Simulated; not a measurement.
These are the eigenvalues of the occupied orbitals of an atom or ion with whole-number occupations (eV). All-electron calculation, Dirac Kohn-Sham, exchange-only LDA, spin-unpolarised, spherical densities, finite nucleus; Fermi nuclear charge, rms radius of each element as measured or else 0.836 A^(1/3) + 0.57 fm. Program: a radial shooting solver on a logarithmic mesh with Libxc functionals.

1s1/2: -149410.5
2s1/2: -29106.47
2p1/2: -28229.01
2p3/2: -21750.01
3s1/2: -7613.867
3p1/2: -7198.987
3p3/2: -5666.625
3d3/2: -5011.296
3d5/2: -4721.376
4s1/2: -2083.755
4p1/2: -1888.348
4p3/2: -1468.424
4d3/2: -1159.595
4d5/2: -1085.928
4f5/2: -678.5799
4f7/2: -657.8666
5s1/2: -520.3797
5p1/2: -438.1369
5p3/2: -326.6149
5d3/2: -206.0635
5d5/2: -189.6177
6s1/2: -110.4471
6p1/2: -84.6752
6p3/2: -65.5412
5f5/2: -55.5354
5f7/2: -52.9287
6d3/2: -36.6714

Which element is it, and in what charge state? The configuration may be excited. Open shells, if any, fill j = l - 1/2 first.

Answer. Z = 102, nobelium, charge +4: No4+ in [Hg] 5f12 6p5 6d1. The list shows which subshells hold electrons but not how many an open one holds; the 1s level, -5490.7 hartree, gives Z - s = 104.8 by -(Z - s)^2/2, which with screening and relativity narrows Z to a few neighbours, and the depths of the outer levels then fix element, charge and occupations together.

Time and hardware: the run behind this took 0.19 s (wall time) on one thread (processor not recorded).
